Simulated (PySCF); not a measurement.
Input for PySCF:
```python
from pyscf import gto, scf, dft, tdscf

mol = gto.Mole()
mol.atom = '''
    Si    0.33606259   -1.15555443   -0.24439293
    O     1.90496724   -0.89814255   -0.50834367
    Br   -0.63862224    0.78133178    0.22957979
    H    -0.16559770   -1.60948889   -1.52033702
    H     0.09007670   -1.98656606    0.92085354
    H     2.48268523   -0.38765470    0.05244099
'''
mol.basis = '6-31g'
mol.verbose = 4
mol.build()

mf = dft.RKS(mol)
mf.xc = 'b3lyp'
mf.kernel()
td = mf.TDDFT()
td.nstates = 5
td.kernel()
td.analyze()
```

**Question.** What does this run give for the HOMO-LUMO gap, dipole moment, excitation energies found, nuclear repulsion energy, number of basis functions, HOMO energy?

**Answer.** 
The HOMO-LUMO gap is 8.01 eV, the dipole moment is 1.85 D and the excitation energies found is 6.93, 7.15, 7.22, 7.51, 7.88 eV. The nuclear repulsion energy is 240.7165 Eh, the number of basis functions is 55 and the HOMO energy is -8.05 eV.
